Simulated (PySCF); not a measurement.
Isomers of C5H12Si. Method used: PySCF, TDDFT CAM-B3LYP/def2-SVPD, vertical, gas phase, core orbitals frozen in the response. Geometries: PBE0-D3(BJ)/def2-SVP; one conformer of each isolated species. Triplets are in the Tamm–Dancoff approximation.

Task: Rank by computed lowest triplet energy, lowest first.
A. `C=CCCC[SiH3]`
B. `C[C@H]1C[Si@H](C)C1`
C. `[SiH3]C1CCCC1`
D. `C[C@H]1C[Si@@H](C)C1`

Result: A (4.36 eV), B (7.01 eV), D (7.17 eV), C (7.57 eV).

```csv
SMILES,T1 (eV),LUMO (eV),S1 (eV),first f ≥ 0.01 (nm),f (S1),S1 mainly
C=CCCC[SiH3],4.36,1.18,7.30,170,0.040,H→L+3 (50%)
C[C@H]1C[Si@H](C)C1,7.01,1.35,7.33,169,0.011,H→L+2 (85%)
C[C@H]1C[Si@@H](C)C1,7.17,1.33,7.50,165,0.053,H→L (83%)
[SiH3]C1CCCC1,7.57,1.21,7.90,157,0.025,H→L (91%)
```

H and L stand for HOMO and LUMO.

- `C=CCCC[SiH3]`: Löwdin shares by element: HOMO carbon 82% or more (atoms not listed hold the other 18%); LUMO silicon 32%, carbon 19% or more, hydrogen 6% or more (atoms not listed hold the other 43%).
- `C[C@H]1C[Si@H](C)C1`: Löwdin shares by element: HOMO carbon 50% or more, silicon 17% (atoms not listed hold the other 33%); LUMO silicon 28%, carbon 19% or more, hydrogen 16% or more (atoms not listed hold the other 38%).
- `C[C@H]1C[Si@@H](C)C1`: Löwdin shares by element: HOMO carbon 47% or more, silicon 17% (atoms not listed hold the other 36%); LUMO silicon 25%, carbon 17% or more, hydrogen 15% or more (atoms not listed hold the other 43%).
- `[SiH3]C1CCCC1`: Löwdin shares by element: HOMO carbon 47% or more, silicon 22% (atoms not listed hold the other 31%); LUMO silicon 24%, carbon 14% or more, hydrogen 6% or more (atoms not listed hold the other 56%).

Without π bonds the low states are Rydberg-like; a valence basis with one diffuse set may place them up to an eV too high.

Run times: 4 timed runs behind this (TDDFT CAM-B3LYP/def2-SVPD; inputs of 18 atoms) took 89 s to 7.1 min of wall time each, on one thread of Arm Neoverse V1 or Intel Xeon Platinum 8488C. The hosts were shared with other jobs.
